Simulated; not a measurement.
Values are calculated unless marked as measured or tabulated.
The mendelevium ion Md+, 100 electrons, occupied as [Rn] 5f13 7s1. Code: a radial shooting solver on a logarithmic mesh with Libxc functionals. Model: Dirac Kohn-Sham, PBE, spin-unpolarised, spherical densities, finite nucleus; open shells are shared between the two j in proportion to 2j + 1; Fermi nuclear charge, rms radius 5.89 fm (estimated from 0.836 A^(1/3) + 0.57 fm).

Radial electron density D(r) = 4 pi r^2 rho(r):

```
   r/bohr * D(r) (the largest magnitude, 199, reaches the edge; | marks zero)
 0.001828 |                    *
 0.002146 |                       *
 0.002518 |                           *
 0.002979 |                               *
 0.003496 |                                   *
 0.004135 |                                      *
 0.004852 |                                         *
 0.005694 |                                            *
 0.006736 |                                             *
 0.007905 |                                             *
 0.009276 |                                            *
  0.01097 |                                          *
  0.01288 |                                        *
  0.01511 |                                       *
  0.01788 |                                       *
  0.02098 |                                          *
  0.02462 |                                              *
  0.02912 |                                                   *
  0.03417 |                                                      *
   0.0401 |                                                      *
  0.04744 |                                                  *
  0.05567 |                                              *
  0.06533 |                                            *
  0.07728 |                                               *
  0.09069 |                                                    *
   0.1073 |                                                      *
   0.1259 |                                                 *
   0.1477 |                                        *
   0.1748 |                                   *
   0.2051 |                                     *
   0.2407 |                                        *
   0.2847 |                                      *
   0.3341 |                             *
   0.3921 |                   *
   0.4638 |              *
   0.5443 |              *
   0.6387 |             *
   0.7556 |           *
   0.8867 |        *
    1.041 |      *
    1.231 |    *
    1.444 |  *
    1.695 | *
    2.005 |*
    2.353 |*
    2.784 *
    3.267 *
    3.833 *
    4.535 *
    5.321 *
    6.245 *
    7.387 *
    8.669 *
    10.17 *
```

D(r) has 4 maxima, at r = 0.00730, 0.0364, 0.104, 0.251 bohr, and minima at 0.0157, 0.0643, 0.180 bohr, inside which lie 2.13, 10.76, 30.25 electrons.

The run behind this took 0.31 s on one thread (processor not recorded).
